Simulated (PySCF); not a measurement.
Compound: C5H11FSe.
Numbering: `[CH3:1][CH2:2][Se:3][CH2:4][C@@H:5]([CH3:6])[F:7]` (hydrogens: H8, H9, H10 on C1; H11, H12 on C2; H13, H14 on C4; H15 on C5; H16, H17, H18 on C6)

Structure used (PBE0-D3(BJ)/def2-SVP), in Å, numbered top down from 1:
```xyz
18
C5H11FSe angstrom
C      3.099    0.515    0.008
C      1.790   -0.250    0.028
Se     0.616    0.369   -1.411
C     -0.929   -0.729   -0.970
C     -1.788   -0.180    0.155
C     -2.534    1.085   -0.192
F     -2.709   -1.163    0.484
H      2.935    1.595    0.144
H      3.758    0.170    0.819
H      3.635    0.372   -0.943
H      1.957   -1.328   -0.118
H      1.268   -0.112    0.986
H     -0.575   -1.737   -0.706
H     -1.524   -0.820   -1.892
H     -1.161   -0.017    1.050
H     -3.151    1.410    0.658
H     -3.196    0.910   -1.054
H     -1.827    1.888   -0.445
```

Linear response at wB97X-D/def2-SVPD (PySCF, frozen core in the response, non-relativistic). Relativistic effects, spin–orbit coupling among them, are left out although an element past zinc is present.

Static isotropic polarisability: 91.62 au (13.58 Å³), principal values 80.3, 84.2, 110.3 au.

What is the polarisability at 1064 nm and at the sodium D line?

92.38 au at 1064 nm (+0.8 %), 94.19 au at 589.3 nm (+2.8 %). The rise at 589.3 nm is 3.36 times that at 1064 nm; a pure ω² law gives 3.26. The lowest singlet lies at 257 nm, shorter than both wavelengths.

What is the isotropic C6 coefficient between two such molecules, C6 = (3/π)∫α(iω)² dω?

3441 au (Eh·bohr⁶) by a ten-point quadrature over imaginary frequencies, which is 2060 eV·Å⁶ or 198 J·nm⁶/mol.

Which effective excitation energy ω̄ makes London's formula C6 = (3/4)α²ω̄ exact here?

ω̄ = 4·C6/(3α²) = 0.547 Eh = 14.9 eV. A one-pole form α(ω) = α/(1 − ω²/ω̄²) fitted to the 1064 nm value gives 12.8 eV.

What n − 1 at the D line would an ideal gas of it have at 273.15 K and 1 atm (2.6868 × 10¹⁹ cm⁻³), by n − 1 = 2π·N·α′?

23.56 × 10⁻⁴, a formal value whether or not that pressure can be reached.

How anisotropic is the static polarisability, by Δα² = ½[(α1 − α2)² + (α2 − α3)² + (α3 − α1)²]?

Δα = 28.2 au, or 0.31 of the isotropic value.

How many electrons N does the Slater–Kirkwood formula C6 = (3/4)·√N·α^(3/2) need to give this C6?

N = (4·C6/3)²/α³ = 27.4; the species has 84 electrons in all.

What molar refraction at the D line follows from R = (4π/3)·N_A·α′, with α′ the polarisability volume?

α′ = 13.96 Å³ gives R = 35.21 cm³/mol, for isolated, non-vibrating species.

The run took about 3 min of CPU time (one thread, shared machine). This is the whole response run at wB97X-D/def2-SVPD, SCF included.

One conformer stands for the species.

The pairwise dispersion term of wB97X-D wasn't added to the energies; at a given geometry it leaves orbitals and properties as they are.
